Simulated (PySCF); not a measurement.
**Computed vibrations of [Ta(H2CO)4]3+**

[Ta(H2CO)4]3+ (singlet). PySCF 2.14.0, RKS B3LYP, Ta def2-SVP with ECP60, O def2-SVP, C def2-SVP, H def2-SVP; non-relativistic Hamiltonian with scalar-relativistic core potentials where named; density fitting; no spin-orbit coupling. Central differences of gradients.

```xyz
17

Ta    0.0000    0.0000    0.0000
O     1.2150    1.0897    1.0897
C     1.9779    1.7996    1.7996
H     2.3070    1.4201    2.7838
H     2.3070    2.7838    1.4201
O    -1.2150   -1.0897    1.0897
C    -1.9779   -1.7996    1.7996
H    -2.3070   -1.4201    2.7838
H    -2.3070   -2.7838    1.4201
O     1.2150   -1.0897   -1.0897
C     1.9779   -1.7996   -1.7996
H     2.3070   -2.7838   -1.4201
H     2.3070   -1.4201   -2.7838
O    -1.2150    1.0897   -1.0897
C    -1.9779    1.7996   -1.7996
H    -2.3070    2.7838   -1.4201
H    -2.3070    1.4201   -2.7838
```

Run from Python with OMP_NUM_THREADS=4. Where DIIS fails, smearing, a level shift and second-order steps follow.
It took 2.2 min on 4 threads of Intel(R) Xeon(R) 6975P-C (Granite Rapids) (shared host).

Q: What are the harmonic wavenumbers and infrared intensities?

A: Modes are labelled in D2d; negative numbers are unstable modes, those under 60 cm⁻¹ near the noise; a finer grid moves soft modes by up to 10 cm⁻¹.
```tsv
cm⁻¹	km/mol	symmetry
-58	–	b1
53	0.0	a1
58	0.0	b1
64	2.1	b2
75	10.0	e
75	10.0	e
197	0.0	a2
209	53.3	e
209	53.3	e
241	0.0	b1
261	23.9	e
261	23.9	e
328	182.6	b2
329	0.0	a1
400	8.0	e
400	8.0	e
419	0.0	a2
429	0.0	a1
440	15.7	e
440	15.7	e
441	0.4	b2
1132	38.6	b2
1132	0.0	a1
1132	10.6	e
1132	10.6	e
1188	0.0	a2
1188	34.1	e
1188	34.1	e
1188	0.0	b1
1453	25.6	e
1453	25.6	e
1453	56.5	b2
1456	0.0	a1
1545	0.1	e
1545	0.1	e
1545	8.4	b2
1549	0.0	a1
3046	219.4	e
3046	219.4	e
3046	298.5	b2
3051	0.0	a1
3203	0.0	a2
3203	70.4	e
3203	70.4	e
3203	0.0	b1
```

Q: Is this a minimum?

A: Probably not: 1 unstable, though so soft as to be near the noise; the lowest moves the atoms so:
```
Ta   0.00  0.00  0.00
O    0.00  0.02 -0.02
C    0.00 -0.04  0.04
H   -0.30  0.05  0.17
H    0.30 -0.17 -0.05
O    0.00 -0.02 -0.02
C    0.00  0.04  0.04
H    0.30 -0.05  0.17
H   -0.30  0.17 -0.05
O    0.00 -0.02  0.02
C    0.00  0.04 -0.04
H    0.30  0.17  0.05
H   -0.30 -0.05 -0.17
O    0.00  0.02  0.02
C    0.00 -0.04 -0.04
H   -0.30 -0.17  0.05
H    0.30  0.05 -0.17
```
